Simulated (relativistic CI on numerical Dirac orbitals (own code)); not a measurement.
Radial Dirac CI calculation of Ca4+.

Command:

```sh
python run_levels.py task.json out
```

Input:

```
atom Ca  Z=20  charge=4  electrons=16
nucleus A=40  rms_radius_fm=3.4776
hamiltonian dirac-coulomb  breit=off  qed=on  c_scale=1
orbitals kli  potential=per-configuration
slater_scale 1
correlation none
mixing on
grid step=0.0125 r_max=20.6
scf mixing=0.4 start=previous max_iterations=150 tolerance=2e-08 node_fill=0.2
configurations
  [Ne] 3s2 3p4
  [Ne] 3s 3p5
end
```

Output:

```
SCF 1: [Ne] 3s2 3p4
 iter      energy (Ha)   residual   last orbital (Ha)
    1      -671.888992   1.51e+00     -2.21276
    2      -674.164715   6.06e-01     -2.68361
    3      -674.791554   2.38e-02     -3.13613
    4      -674.797384   1.04e-02     -3.13969
    5      -674.797051   1.17e-03     -3.12572
    6      -674.797078   6.71e-05     -3.12292
    7      -674.797079   2.22e-05     -3.12303
    8      -674.797081   1.74e-07     -3.12308
    9      -674.797081   2.64e-08     -3.12308
   10      -674.797081   2.41e-09     -3.12308
SCF 2: [Ne] 3s 3p5
 iter      energy (Ha)   residual   last orbital (Ha)
    1      -673.913406   1.12e-02     -3.12308
    2      -673.913367   6.66e-03     -3.11070
    3      -673.913297   3.73e-05     -3.09247
    4      -673.913297   3.51e-05     -3.09247
    5      -673.913303   6.32e-06     -3.09252
    6      -673.913302   3.32e-07     -3.09252
    7      -673.913302   1.46e-07     -3.09252
    8      -673.913302   5.50e-09     -3.09252
orbital energies (Ha): 1s -147.2518  2s -17.6526  2p1/2 -14.8108  2p3/2 -14.6755  3s -3.8674  3p1/2 -3.1394  3p3/2 -3.1231
configuration averages (Ha): Dirac-Coulomb, Breit, QED
  3s2 3p4                       -674.797081    0.000000    0.126061
  3s 3p5                        -673.913302    0.000000    0.125339
levels: no., configuration, term, J, E (cm-1), weight
   1 3s2 3p4                3P   2                0.0  0.99
   2 3s2 3p4                3P   1             2507.6  1.00
   3 3s2 3p4                3P   0             3463.6  1.00
   4 3s2 3p4                1D   2            22085.3  0.99
   5 3s2 3p4                1S   0            53146.4  1.00
   6 3s 3p5                 3P*  2           184893.2  1.00
   7 3s 3p5                 3P*  1           187212.2  1.00
   8 3s 3p5                 3P*  0           188429.2  1.00
   9 3s 3p5                 1P*  1           263595.6  1.00
lowest total energy -674.724045 Ha
end: converged
```

Against the reference input this run has: Breit term off, start potential previous, node fill of the KLI weights 0.2. The reference run ends at -674.535588 Ha with Breit and QED terms.

With so few configurations and no correlation, terms lie too far apart (by 10 to 50 % or more near neutrality), their order can be wrong, and levels of other configurations are missing.
